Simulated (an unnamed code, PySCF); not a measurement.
C₅H₆O₂, SMILES C#CCC1OCO1. Atoms are numbered in the order given.

```xyz
13

C     -0.9342     2.4208     0.0000
C      0.0281     1.6871     0.0000
C      1.1801     0.7981     0.0000
C      0.8081    -0.6751     0.0000
O     -0.0866    -1.0518     1.0235
C     -0.9727    -1.4495     0.0000
O     -0.0866    -1.0518    -1.0235
H     -1.7859     3.0754     0.0000
H      1.8099     0.9874     0.8859
H      1.8099     0.9874    -0.8859
H      1.7333    -1.2894     0.0000
H     -1.9221    -0.8812     0.0000
H     -1.1736    -2.5395     0.0000
```

Coordinates come from a PBE0-D3(BJ)/def2-SVP optimisation. The structure was generated by enumeration, and PubChem lists no compound with its InChIKey, so it may never have been made. The values are those of a single conformer.

Two levels are set side by side: PBE-D3(BJ)/def2-SVP (unnamed code) and PBE0-D3(BJ)/def2-SVP (unnamed code). Each level has its own optimised geometry; the coordinates shown are those of the second. Frequencies come from the Hessian of PySCF at each geometry. Differences are taken from unrounded values.

```tsv
quantity	PBE0-D3(BJ)
mean bond length (Å)	1.264
bond C1–C2 (Å)	1.210
bond C2–C3 (Å)	1.455
bond C3–C4 (Å)	1.519
bond C4–O5 (Å)	1.411
bond C4–O7 (Å)	1.411
bond O5–C6 (Å)	1.411
bond C6–O7 (Å)	1.411
bond C1–H8 (Å)	1.074
bond C3–H9 (Å)	1.103
bond C3–H10 (Å)	1.103
bond C4–H11 (Å)	1.111
bond C6–H12 (Å)	1.106
bond C6–H13 (Å)	1.108
highest harmonic wavenumber (cm⁻¹)	3491
mean harmonic wavenumber (cm⁻¹)	1352
zero-point energy (kcal/mol)	63.78
```

### Question
What does PBE-D3(BJ) give, and how far is it from PBE0-D3(BJ)? (Estimate from the structure and the level; the computed values follow.)

### Answer

```tsv
quantity	PBE-D3(BJ)	PBE-D3(BJ) minus PBE0-D3(BJ)
mean bond length (Å)	1.276	0.012
bond C1–C2 (Å)	1.222	0.012
bond C2–C3 (Å)	1.458	0.003
bond C3–C4 (Å)	1.532	0.012
bond C4–O5 (Å)	1.427	0.016
bond C4–O7 (Å)	1.427	0.016
bond O5–C6 (Å)	1.427	0.016
bond C6–O7 (Å)	1.427	0.016
bond C1–H8 (Å)	1.081	0.007
bond C3–H9 (Å)	1.113	0.009
bond C3–H10 (Å)	1.113	0.009
bond C4–H11 (Å)	1.122	0.011
bond C6–H12 (Å)	1.117	0.011
bond C6–H13 (Å)	1.119	0.011
highest harmonic wavenumber (cm⁻¹)	3409	-82
mean harmonic wavenumber (cm⁻¹)	1295	-57
zero-point energy (kcal/mol)	61.07	-2.71
```

GGA bonds tend to be longer and softer than those of functionals with exact exchange. Differences between two approximate levels are no errors against the true value.
